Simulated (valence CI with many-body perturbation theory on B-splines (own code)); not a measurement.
**Hs XLVI: one-electron terms**

Method: relativistic CI+MBPT: three valence electrons over a frozen Dirac-Fock core [Kr] 4d10 4f14, a basis of 11 s, 11 p, 10 d, 8 f, 5 g, 2 h functions for each j, with the one-electron correlation potential Σ1 (screened to all orders), the two-electron term Σ2, the three-electron term Σ3, Breit, model QED; selected single and double excitations, second order for the rest, scaled by the run's own slope (own B-spline code, finite nucleus).

The last digits are not significant, and no measured levels were compared; by estimate large intervals hold to a few tenths of a per cent, small ones and those within an open d or f shell to about a per cent. The list stops below the first excitations out of the core. The start configuration was taken from a lighter ion of the sequence.

These are the spectroscopic orbitals of the CI (the correlating ones are not listed), shaped by the core and the other valence electrons. h is the expectation value of the core's Dirac-Fock operator, without the valence repulsion; Σ1 is computed up to l = 3 at one energy for each symmetry, that of its lowest orbital but kept below the first core excitation, so for empty shells it is not the orbital's own correlation shift; Breit and QED include the response of the core, and the two lowest orbitals of each symmetry also the frequency dependence of Breit exchange, which makes a step in that column.

```tsv
Orbital	h (hartree)	Σ1 (cm⁻¹)	Breit (cm⁻¹)	QED (cm⁻¹)	⟨r⟩ (bohr)
5s1/2	-81.472	-28290	21618	15938	0.4531
6s1/2	-50.386	-10021	10007	7505	0.7315
7s1/2	-34.36	-4911	5401	4147	1.075
8s1/2	-24.95	-2836	3300	2546	1.482
9s1/2	-18.945	-1801	2167	1677	1.954
10s1/2	-14.875	-1221	1500	1163	2.491
5p1/2	-77.623	-29008	32765	3190	0.4571
6p1/2	-48.41	-10323	15293	1506	0.7441
7p1/2	-33.219	-5149	8288	848	1.093
8p1/2	-24.233	-2999	5117	526	1.507
9p1/2	-18.465	-1917	3384	349	1.986
10p1/2	-14.539	-1306	2355	243	2.531
5p3/2	-69.536	-20541	13881	3318	0.5130
6p3/2	-44.436	-8133	6803	1644	0.8127
7p3/2	-30.947	-4251	4591	948	1.175
8p3/2	-22.809	-2543	2885	597	1.603
9p3/2	-17.514	-1654	1932	401	2.096
10p3/2	-13.872	-1141	1358	282	2.654
5d3/2	-63.699	-19054	11737	-495	0.5219
6d3/2	-41.37	-8018	5946	-239	0.8348
7d3/2	-29.139	-4328	3483	-137	1.210
8d3/2	-21.654	-2641	2219	-85.6	1.651
9d3/2	-16.731	-1741	1502	-57.3	2.157
5d5/2	-62.276	-17391	7824	109	0.5354
6d5/2	-40.638	-7438	3942	65.4	0.8509
7d5/2	-28.708	-4038	2367	41.5	1.230
8d5/2	-21.379	-2472	1505	27.7	1.673
9d5/2	-16.544	-1633	1017	19.3	2.182
5f5/2	-55.203	-15987	4303	-626	0.5419
6f5/2	-36.985	-7100	2336	-331	0.8740
7f5/2	-26.559	-3919	1395	-198	1.270
8f5/2	-20.004	-2426	904	-128	1.730
5f7/2	-54.802	-15224	2259	-349	0.5469
6f7/2	-36.769	-6733	1159	-183	0.8800
7f7/2	-26.428	-3708	685	-108	1.276
8f7/2	-19.918	-2294	437	-69.5	1.738
5g7/2	-48.16		1195	-174	0.5356
6g7/2	-33.475		633	-122	0.8833
7g7/2	-24.509		355	-80.9	1.295
5g9/2	-48.092		144	-92.3	0.5373
6g9/2	-33.421		34.8	-68.8	0.8858
7g9/2	-24.47		6.4	-46.0	1.298
6h9/2	-32.122				0.8341
6h11/2	-32.102				0.8350
```

Among the shells of the start configuration 5s2 5p1, Σ1 is largest in size for 5p1/2, where it is 0.17 % of h.

Lowest root of each symmetry, sizes in configuration state functions:

| J | Parity | Roots | Reference | Variational | Second order | Change by selected CI (cm⁻¹) | Change by second order (cm⁻¹) |
| --- | --- | --- | --- | --- | --- | --- | --- |
| 1/2 | even | 2 | 75 | 3651 | 7321 | -2847 | -1 |
| 3/2 | even | 3 | 123 | 6533 | 16559 | -1686 | -2 |
| 5/2 | even | 2 | 137 | 6463 | 21761 | -2145 | -4 |
| 1/2 | odd | 2 | 70 | 3575 | 7537 | -2945 | -1 |
| 3/2 | odd | 2 | 118 | 5146 | 14168 | -2622 | -2 |

Cost: the run behind this took 99 s of wall time on one thread of Arm Neoverse V1. The host was shared with other jobs.
